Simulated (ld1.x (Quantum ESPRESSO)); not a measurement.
**PBEsol TM dataset for Ra, scalar-relativistic all-electron reference.**

- Element: Ra (Z = 88)
- Generator: ld1.x (Quantum ESPRESSO) 7.5
- Type: norm-conserving Troullier–Martins (Kleinman–Bylander form)
- Functional: PBEsol
- Relativity: scalar-relativistic
- Frozen core: [Xe] 4f14 5d10
- Valence charge: 10
- Reference configuration: 6s2 6p6 6d0 7s2 7p0
- Partial waves: 6s (bound): rc 2.60 bohr; 6d (bound, empty): rc 3.90 bohr; 6p (bound): rc 0.85 bohr
- Local potential: the p channel
- Core correction: a·sin(br)/r model core, default radius (core density twice the valence density)

Occupied shells without a wave of their own: 7s. They enter only through the test configuration that unscreens the potential, and ld1.x also counts them in the model core charge.

(1) Is a potential produced?

## Answers

(1) No. ld1.x (Quantum ESPRESSO) 7.5 stopped with "run_pseudo: Errors in PS-KS equation": the pseudo-atom solver did not find the valence states with the expected number of nodes, which is the usual sign of a ghost state. The 6p radius of 0.85 bohr lies inside the outermost node of the all-electron wave at 0.98 bohr. Before that it printed "Warning: n=2, l=1 expected 0 nodes, found 1".

Timing: the run behind this lasted 0.72 s of wall time on one thread (processor not recorded).
